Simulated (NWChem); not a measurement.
Molecule: CH₅NOSi₂; SMILES [SiH3][Si@H]1N=CO1

```xyz
10

Si    -0.0058     2.0193     0.2542
Si     0.0814    -0.1525    -0.6305
N      1.1333    -1.3465     0.1803
C      0.0150    -1.8829     0.5250
O     -1.1166    -1.2347     0.0654
H     -0.0535     1.9500     1.7372
H      1.2034     2.7747    -0.1709
H     -1.2170     2.7218    -0.2494
H      0.0685    -0.2032    -2.1165
H     -0.1497    -2.7767     1.1321
```
Atoms are numbered in this order, from 1.

All runs: NWChem. Medium grid unless said otherwise, to which SCAN and Minnesota functionals are sensitive. Coordinates come from a B3LYP/6-31G* (spherical d) optimisation. Hybrids' shares of exact exchange are those that their runs print; pure functionals count as 0. The functionals differ in more than this share.

| row | share of exact exchange | orbital gap (eV) |
|---|---|---|
| PBE/def2-TZVP | 0.00 | 4.38 |
| BLYP/def2-TZVP | 0.00 | 4.43 |
| TPSSh/def2-TZVP | 0.10 | 5.57 |
| B3LYP/def2-TZVP | 0.20 | withheld |
| M06-2X/def2-TZVP | 0.54 | 8.96 |

Fit a straight line of the last column on the one before it, predict the withheld value, and compare with the run.


1. Means of the 4 shown rows: x = 0.160, y = 5.835. Slope Σ(x − x̄)(y − ȳ)/Σ(x − x̄)² = 1.661/0.1992 = 8.338; intercept 4.501.
2. The shown rows scatter about the line by 0.139 (root mean square); the largest residual is +0.24, at TPSSh/def2-TZVP.
3. At x = 0.20 (B3LYP/def2-TZVP; inside the shown range) the line gives 6.17.
4. The run gives 6.32, +0.15 from the line, 1.1 times the scatter.
